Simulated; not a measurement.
**Nudged elastic band run: CH₈B₃NSi**

input.yaml

```yaml
crystal:
  periodic: [false, false, false]
  atoms:
    - { symbol: B, position_ang: [-1.2649, -2.1761, 1.3865] }
    - { symbol: B, position_ang: [-0.1063, -1.0879, 1.8243] }
    - { symbol: B, position_ang: [0.529, 0.0937, 0.8267] }
    - { symbol: C, position_ang: [0.1535, 0.455, -0.6183] }
    - { symbol: "N", position_ang: [-0.948, -0.1351, -1.1423] }
    - { symbol: Si, position_ang: [0.9687, 1.7892, -1.5485] }
    - { symbol: H, position_ang: [-1.7514, -2.1174, 0.2953] }
    - { symbol: H, position_ang: [-1.6607, -2.916, 2.1443] }
    - { symbol: H, position_ang: [0.3448, -1.1832, 2.9559] }
    - { symbol: H, position_ang: [1.4659, 0.7088, 1.3164] }
    - { symbol: H, position_ang: [-1.3022, 0.1124, -2.0457] }
    - { symbol: H, position_ang: [0.3992, 3.0865, -1.1966] }
    - { symbol: H, position_ang: [2.3436, 1.7961, -1.1941] }
    - { symbol: H, position_ang: [0.8161, 1.5447, -2.9749] }
basis:
  gaussian: { orbitals: "6-31G" }
hamiltonian:
  xc: pbe0
neb:
  order_check: false
  images: 5
  f_tol: 0.05
  max_iterations: 26
  final_atoms:
    - { symbol: B, position_ang: [-1.2649, -2.1761, 1.3865] }
    - { symbol: B, position_ang: [-0.1063, -1.0879, 1.8243] }
    - { symbol: B, position_ang: [0.529, 0.0937, 0.8267] }
    - { symbol: C, position_ang: [0.1535, 0.455, -0.6183] }
    - { symbol: "N", position_ang: [-0.948, -0.1351, -1.1423] }
    - { symbol: Si, position_ang: [0.9687, 1.7892, -1.5485] }
    - { symbol: H, position_ang: [-1.7514, -2.1174, 0.2953] }
    - { symbol: H, position_ang: [-1.6607, -2.916, 2.1443] }
    - { symbol: H, position_ang: [0.3448, -1.1832, 2.9559] }
    - { symbol: H, position_ang: [1.4659, 0.7088, 1.3164] }
    - { symbol: H, position_ang: [-1.3022, 0.1124, -2.0457] }
    - { symbol: H, position_ang: [0.3992, 3.0865, -1.1966] }
    - { symbol: H, position_ang: [1.18028, 0.30398, -0.95148] }
    - { symbol: H, position_ang: [0.8161, 1.5447, -2.9749] }
  initial_path:
    images:
      - { positions_ang: [[-1.2649, -2.1761, 1.3865], [-0.1063, -1.0879, 1.8243], [0.529, 0.0937, 0.8267], [0.1535, 0.455, -0.6183], [-0.948, -0.1351, -1.1423], [0.9687, 1.7892, -1.5485], [-1.7514, -2.1174, 0.2953], [-1.6607, -2.916, 2.1443], [0.3448, -1.1832, 2.9559], [1.4659, 0.7088, 1.3164], [-1.3022, 0.1124, -2.0457], [0.3992, 3.0865, -1.1966], [2.3436, 1.7961, -1.1941], [0.8161, 1.5447, -2.9749]] }
      - { positions_ang: [[-1.23387934, -2.16148359, 1.37039563], [-0.08579484, -1.06496802, 1.81459849], [0.54469369, 0.12268361, 0.82121888], [0.17284592, 0.48285033, -0.62499685], [-0.92162427, -0.11506175, -1.15457154], [0.98173112, 1.82439538, -1.550001], [-1.71593712, -2.10518955, 0.27712665], [-1.62725704, -2.9053237, 2.12555764], [0.36097173, -1.15818299, 2.94806628], [1.47454189, 0.74436293, 1.31578878], [-1.27369422, 0.13080377, -2.05923983], [0.40068245, 3.11673087, -1.19916736], [2.07264986, 1.47856374, -1.07845913], [0.83737019, 1.58051895, -2.97731665]] }
      - { positions_ang: [[-1.20285869, -2.14686717, 1.35429125], [-0.06528969, -1.04203603, 1.80489698], [0.56038737, 0.15166723, 0.81573775], [0.19219184, 0.51070065, -0.63169369], [-0.89524854, -0.09502351, -1.16684308], [0.99476225, 1.85959075, -1.551502], [-1.68047425, -2.0929791, 0.2589533], [-1.59381408, -2.89464739, 2.10681528], [0.37714345, -1.13316597, 2.94023256], [1.48318377, 0.77992586, 1.31517757], [-1.24518844, 0.14920755, -2.07277965], [0.4021649, 3.14696174, -1.20173472], [1.80169973, 1.16102748, -0.96281825], [0.85864037, 1.61633791, -2.9797333]] }
      - { positions_ang: [[-1.17183803, -2.13225076, 1.33818688], [-0.04478453, -1.01910405, 1.79519547], [0.57608106, 0.18065084, 0.81025663], [0.21153776, 0.53855098, -0.63839054], [-0.86887281, -0.07498526, -1.17911462], [1.00779337, 1.89478613, -1.553003], [-1.64501137, -2.08076864, 0.24077995], [-1.56037112, -2.88397109, 2.08807292], [0.39331518, -1.10814896, 2.93239885], [1.49182566, 0.81548879, 1.31456635], [-1.21668266, 0.16761132, -2.08631948], [0.40364734, 3.17719261, -1.20430208], [1.53074959, 0.84349122, -0.84717738], [0.87991056, 1.65215686, -2.98214995]] }
      - { positions_ang: [[-1.20285869, -2.14686717, 1.35429125], [-0.06528969, -1.04203603, 1.80489698], [0.56038737, 0.15166723, 0.81573775], [0.19219184, 0.51070065, -0.63169369], [-0.89524854, -0.09502351, -1.16684308], [0.99476225, 1.85959075, -1.551502], [-1.68047425, -2.0929791, 0.2589533], [-1.59381408, -2.89464739, 2.10681528], [0.37714345, -1.13316597, 2.94023256], [1.48318377, 0.77992586, 1.31517757], [-1.24518844, 0.14920755, -2.07277965], [0.4021649, 3.14696174, -1.20173472], [1.4139264, 0.66365415, -0.88194492], [0.85864037, 1.61633791, -2.9797333]] }
      - { positions_ang: [[-1.23387934, -2.16148359, 1.37039563], [-0.08579484, -1.06496802, 1.81459849], [0.54469369, 0.12268361, 0.82121888], [0.17284592, 0.48285033, -0.62499685], [-0.92162427, -0.11506175, -1.15457154], [0.98173112, 1.82439538, -1.550001], [-1.71593712, -2.10518955, 0.27712665], [-1.62725704, -2.9053237, 2.12555764], [0.36097173, -1.15818299, 2.94806628], [1.47454189, 0.74436293, 1.31578878], [-1.27369422, 0.13080377, -2.05923983], [0.40068245, 3.11673087, -1.19916736], [1.2971032, 0.48381707, -0.91671246], [0.83737019, 1.58051895, -2.97731665]] }
      - { positions_ang: [[-1.2649, -2.1761, 1.3865], [-0.1063, -1.0879, 1.8243], [0.529, 0.0937, 0.8267], [0.1535, 0.455, -0.6183], [-0.948, -0.1351, -1.1423], [0.9687, 1.7892, -1.5485], [-1.7514, -2.1174, 0.2953], [-1.6607, -2.916, 2.1443], [0.3448, -1.1832, 2.9559], [1.4659, 0.7088, 1.3164], [-1.3022, 0.1124, -2.0457], [0.3992, 3.0865, -1.1966], [1.18028, 0.30398, -0.95148], [0.8161, 1.5447, -2.9749]] }
```

Command:

```bash
$ dft run input.yaml --threads 1 --pin off --max-ram 2048MiB --backend cpu --events-out ev --progress --plain --runs-dir out
```

Output, in part (warnings, iteration lines):

```
WARN: NEB end point (image 0): max|allowed force component| = 3.902e0 eV/Å (the criterion of neb.relax_end_points is 1.000e-2). That is over neb.f_tol: it is no minimum, so the barrier can be far off. Relax it first
WARN: NEB end point (image 6): max|allowed force component| = 6.339e0 eV/Å (the criterion of neb.relax_end_points is 1.000e-2). That is over neb.f_tol: it is no minimum, so the barrier can be far off. Relax it first
NEB iter   1: max|band force component| = 7.675e0 eV/Å  barrier→ = 3.8444 eV  barrier← = 0.0000 eV  Δτ_max = 0.1973 Å  (206 SCF iters)
NEB iter   2: max|band force component| = 3.864e0 eV/Å  barrier→ = 3.8444 eV  barrier← = 0.0000 eV  Δτ_max = 0.1960 Å  (160 SCF iters)
NEB iter   3: max|band force component| = 1.944e0 eV/Å  barrier→ = 3.8444 eV  barrier← = 0.0000 eV  Δτ_max = 0.1967 Å  (171 SCF iters)
NEB iter   4: max|band force component| = 1.049e0 eV/Å  barrier→ = 3.8444 eV  barrier← = 0.0000 eV  Δτ_max = 0.1984 Å  (155 SCF iters)
NEB iter   5: max|band force component| = 9.705e-1 eV/Å  barrier→ = 3.8444 eV  barrier← = 0.0000 eV  Δτ_max = 0.2000 Å  (169 SCF iters)
NEB iter   6: max|band force component| = 8.643e-1 eV/Å  barrier→ = 3.8444 eV  barrier← = 0.0000 eV  Δτ_max = 0.1992 Å  (155 SCF iters)
NEB iter   7: max|band force component| = 9.411e-1 eV/Å  barrier→ = 3.8444 eV  barrier← = 0.0000 eV  Δτ_max = 0.1000 Å  (158 SCF iters)
NEB iter   8: max|band force component| = 6.917e-1 eV/Å  barrier→ = 3.8444 eV  barrier← = 0.0000 eV  Δτ_max = 0.1003 Å  (151 SCF iters)
NEB iter   9: max|band force component| = 1.690e0 eV/Å  barrier→ = 0.3847 eV  barrier← = -3.4597 eV  CI = image 5  Δτ_max = 0.1003 Å  (142 SCF iters)
NEB iter  10: max|band force component| = 1.603e0 eV/Å  barrier→ = 0.5818 eV  barrier← = -3.2626 eV  CI = image 5  Δτ_max = 0.2000 Å  (148 SCF iters)
NEB iter  11: max|band force component| = 1.305e0 eV/Å  barrier→ = 0.5120 eV  barrier← = -3.3325 eV  CI = image 5  Δτ_max = 0.2000 Å  (149 SCF iters)
NEB iter  12: max|band force component| = 1.343e0 eV/Å  barrier→ = 0.4867 eV  barrier← = -3.3577 eV  CI = image 5  Δτ_max = 0.2000 Å  (142 SCF iters)
NEB iter  13: max|band force component| = 1.637e0 eV/Å  barrier→ = 0.4769 eV  barrier← = -3.3675 eV  CI = image 5  Δτ_max = 0.2000 Å  (144 SCF iters)
NEB iter  14: max|band force component| = 2.197e0 eV/Å  barrier→ = 0.6105 eV  barrier← = -3.2339 eV  CI = image 5  Δτ_max = 0.2000 Å  (145 SCF iters)
NEB iter  15: max|band force component| = 3.961e0 eV/Å  barrier→ = 1.5160 eV  barrier← = -2.3285 eV  CI = image 5  Δτ_max = 0.1006 Å  (148 SCF iters)
NEB iter  16: max|band force component| = 3.864e0 eV/Å  barrier→ = 1.4415 eV  barrier← = -2.4030 eV  CI = image 5  Δτ_max = 0.2000 Å  (139 SCF iters)
NEB iter  17: max|band force component| = 4.091e0 eV/Å  barrier→ = 1.5485 eV  barrier← = -2.2960 eV  CI = image 5  Δτ_max = 0.2000 Å  (149 SCF iters)
NEB iter  18: max|band force component| = 4.362e0 eV/Å  barrier→ = 2.1962 eV  barrier← = -1.6483 eV  CI = image 5  Δτ_max = 0.2000 Å  (149 SCF iters)
NEB iter  19: max|band force component| = 4.230e0 eV/Å  barrier→ = 2.7059 eV  barrier← = -1.1385 eV  CI = image 5  Δτ_max = 0.2000 Å  (153 SCF iters)
NEB iter  20: max|band force component| = 4.094e0 eV/Å  barrier→ = 2.2480 eV  barrier← = -1.5964 eV  CI = image 5  Δτ_max = 0.2000 Å  (148 SCF iters)
NEB iter  21: max|band force component| = 5.190e0 eV/Å  barrier→ = 2.8480 eV  barrier← = -0.9965 eV  CI = image 5  Δτ_max = 0.2000 Å  (148 SCF iters)
NEB iter  22: max|band force component| = 4.272e0 eV/Å  barrier→ = 2.3781 eV  barrier← = -1.4663 eV  CI = image 5  Δτ_max = 0.1997 Å  (158 SCF iters)
NEB iter  23: max|band force component| = 4.498e0 eV/Å  barrier→ = 2.4475 eV  barrier← = -1.3969 eV  CI = image 5  Δτ_max = 0.1005 Å  (154 SCF iters)
NEB iter  24: max|band force component| = 4.008e0 eV/Å  barrier→ = 2.3391 eV  barrier← = -1.5053 eV  CI = image 5  Δτ_max = 0.2000 Å  (148 SCF iters)
NEB iter  25: max|band force component| = 5.599e0 eV/Å  barrier→ = 2.5181 eV  barrier← = -1.3264 eV  CI = image 5  Δτ_max = 0.1992 Å  (150 SCF iters)
NEB iter  26: max|band force component| = 3.770e0 eV/Å  barrier→ = 1.9895 eV  barrier← = -1.8549 eV  CI = image 5  Δτ_max = 0.2000 Å  (146 SCF iters)
Error: NEB band did not converge after 26 iterations: max|band force component| = 3.77e0 eV/Å (threshold 5.0e-2); raise `neb.max_iterations` in a new run, which can start from the last band evaluated (`neb.initial_path`, with `crystal.atoms` and `neb.final_atoms` set to its first and last images), …
```

The run ended unconverged. The band didn't meet its force threshold, so its energies are provisional: the largest band force was still 3.77 eV/Å, and over the last iterations the top stayed at 3.84 eV. Neighbouring images lie up to 3.4 Å apart, so the band is torn or far too coarse. The end points aren't both relaxed to the band's threshold either. Inner images lie below an end point, which means an intermediate or an end that isn't the lowest structure nearby. Limits of this set-up: no polarisation functions.

Final band (atoms are numbered from 1 in the order of the input):

```json
{"image": "0", "path coordinate (Å)": "0.00", "energy (eV)": "0.00", "C4–H13 (Å)": "2.63"}
{"image": "1", "path coordinate (Å)": "3.40", "energy (eV)": "-2.29", "C4–H13 (Å)": "2.83"}
{"image": "2", "path coordinate (Å)": "6.80", "energy (eV)": "-2.41", "C4–H13 (Å)": "2.77"}
{"image": "3", "path coordinate (Å)": "10.20", "energy (eV)": "-3.52", "C4–H13 (Å)": "2.77"}
{"image": "4", "path coordinate (Å)": "13.60", "energy (eV)": "-3.56", "C4–H13 (Å)": "2.75"}
{"image": "5", "path coordinate (Å)": "17.00", "energy (eV)": "1.99", "C4–H13 (Å)": "1.16"}
{"image": "6", "path coordinate (Å)": "18.13", "energy (eV)": "3.84", "C4–H13 (Å)": "1.09"}
```

Time of the run: 18 min on 1 thread of Arm Neoverse N1, on a shared host, peak memory 0.19 GiB.
